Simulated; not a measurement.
Polarisability of the nobelium ion No2+, [Rn] 5f14, at imaginary frequency. Method: scalar-relativistic Kohn-Sham, LDA (Slater exchange, VWN5 correlation), spin-unpolarised, spherical densities, finite nucleus; Fermi nuclear charge, rms radius 5.9 fm (estimated from 0.836 A^(1/3) + 0.57 fm); computed with a radial shooting solver on a logarithmic mesh with Libxc functionals. Response by self-consistent Sternheimer equations with the Hartree and adiabatic LDA kernel, the relativistic mass of each level held fixed and spin-orbit coupling left out.

| w (hartree) | alpha1(iw) (bohr^3) | alpha2(iw) (bohr^5) |
|---|---|---|
| 0.00266 | 8.686 | 21.76 |
| 0.0143 | 8.682 | 21.75 |
| 0.0360 | 8.657 | 21.71 |
| 0.0697 | 8.578 | 21.61 |
| 0.118 | 8.392 | 21.34 |
| 0.186 | 8.041 | 20.80 |
| 0.280 | 7.493 | 19.84 |
| 0.413 | 6.770 | 18.37 |
| 0.605 | 5.898 | 16.34 |
| 0.892 | 4.859 | 13.70 |
| 1.35 | 3.654 | 10.48 |
| 2.12 | 2.406 | 6.924 |
| 3.59 | 1.312 | 3.657 |
| 6.94 | 0.5269 | 1.371 |
| 17.5 | 0.1199 | 0.2776 |

Static values: alpha1 = 8.687 bohr^3 (1.287 angstrom^3; uncoupled 21.04), alpha2 = 21.76 bohr^5, alpha3 = 250.5 bohr^7. C6 = 61.88, C8 = 841.4, triple-dipole C9 = 348.9 atomic units. One-pole (London) frequency 4 C6 / (3 alpha1^2) = 1.094 hartree, against 0.780 for minus the highest occupied eigenvalue.

The calculation behind this needed 1.1 s of wall time on one thread (processor not recorded).
